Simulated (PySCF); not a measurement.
Run record: excited-state job, `Cl[CH](Cl)[GeH2][CH]1C=C1`.

Computed with TDDFT wB97X-D/def2-SVPD, vertical, gas phase, core orbitals frozen in the response (PySCF 2.14.0, density-fitted response routines). Geometry: GFN2-xTB. A driver script takes a list of jobs; this job's settings line and coordinates (Å) are shown.

Command:
```bash
OMP_NUM_THREADS=1 python probes_run.py task.json out
```

Input:
```
{"job": {"kind": "uv", "xc": "wB97X-D", "basis": "def2-SVPD", "nstates": 8, "ntriplets": 3}, "charge": 0, "multiplicity": 1}
Cl    -2.174969    -0.799296    -1.092327
C     -2.026522     0.089491     0.428597
Cl    -1.985403    -1.036851     1.792616
Ge    -0.282696     1.072770     0.409248
C      1.168016    -0.245003     0.256863
C      1.288748    -1.131688    -0.959024
C      2.185444    -0.205386    -0.856362
H     -2.930901     0.683765     0.534922
H     -0.260656     1.866062     1.690490
H     -0.365974     2.020270    -0.759424
H      1.483750    -0.661899     1.213363
H      0.849781    -1.955653    -1.464861
H      3.046994     0.303903    -1.211829
```

Q: What does the run print?

A: 
```
coarse grid: 55600 points
cycle   1  E = -3152.6150162154  dE =  4.257e-01  |g| = 5.514e-01  |ddm| = 5.154e+00
cycle   2  E = -3152.6120424549  dE =  2.974e-03  |g| = 6.081e-01  |ddm| = 1.525e+00
cycle   3  E = -3152.6871071759  dE = -7.506e-02  |g| = 4.473e-02  |ddm| = 7.885e-01
cycle   4  E = -3152.6876005190  dE = -4.933e-04  |g| = 3.300e-02  |ddm| = 1.405e-01
cycle   5  E = -3152.6878073537  dE = -2.068e-04  |g| = 4.678e-03  |ddm| = 5.327e-02
cycle   6  E = -3152.6878156603  dE = -8.307e-06  |g| = 1.715e-03  |ddm| = 1.795e-02
final grid: 113600 points
cycle   7  E = -3152.6868586000  dE = -2.585e-06  |g| = 1.816e-03  |ddm| = 1.580e-02
cycle   8  E = -3152.6868585011  dE =  9.890e-08  |g| = 2.029e-03  |ddm| = 5.573e-03
cycle   9  E = -3152.6868594739  dE = -9.728e-07  |g| = 1.858e-04  |ddm| = 2.800e-03
cycle  10  E = -3152.6868594885  dE = -1.458e-08  |g| = 8.295e-05  |ddm| = 6.119e-04
cycle  11  E = -3152.6868594924  dE = -3.894e-09  |g| = 2.155e-05  |ddm| = 3.716e-04
cycle  12  E = -3152.6868594926  dE = -2.137e-10  |g| = 9.142e-06  |ddm| = 7.416e-05
converged SCF energy = -3152.6868594926

Static polarisability (au): isotropic 99.303, principal 89.496 99.888 108.527

Singlet excitations
state   eV       nm        f      main configurations
  1   5.7150    216.9   0.02867   H->L 0.86, H->L+1 0.08
  2   6.3450    195.4   0.01559   H-1->L+1 0.37, H->L+1 0.32, H-1->L 0.15
  3   6.5503    189.3   0.00664   H-3->L 0.53, H-1->L 0.14, H-3->L+1 0.09
  4   6.7725    183.1   0.00719   H->L+1 0.32, H->L+4 0.24, H-1->L+1 0.17
  5   7.0270    176.4   0.00362   H-1->L+3 0.31, H->L+3 0.14, H-2->L+1 0.12
  6   7.0664    175.5   0.01563   H->L+4 0.26, H->L+5 0.23, H->L+2 0.13
  7   7.2903    170.1   0.02186   H-2->L+1 0.45, H-2->L 0.16
  8   7.4144    167.2   0.04460   H->L+5 0.34, H->L+1 0.13, H->L+2 0.11

Triplet excitations (Tamm-Dancoff, eV): 3.9340 5.7976 6.1820
```

The SCF starts on a coarse grid where the log names one; the energy can jump when the final grid takes over, and dE then counts from the start density on the new grid. H and L stand for HOMO and LUMO; the number after each pair is its weight.

Q: Which computed singlet has the largest oscillator strength, and what do all of them sum to?

A: State 8 at 7.41 eV (167 nm), f = 0.045; the 8 states sum to 0.144.

Main results: HOMO -8.87 eV, LUMO 1.35 eV; lowest singlet 5.71 eV; lowest triplet 3.93 eV (Tamm–Dancoff); mean polarisability 99.3 au.

 Relativistic effects, spin–orbit coupling among them, are left out although an element past zinc is present.

The run took 1.9 min of wall time (with the writing of density and orbital grids) on an Arm Neoverse N1 with one thread (shared host), and the process peaked at 0.94 GiB of memory.

One conformer stands for the species.
Labels such as C1 count atoms from 1, the log's own numbers from 0.

The pairwise dispersion term of wB97X-D wasn't added to the energies; at a given geometry it leaves orbitals and properties as they are.
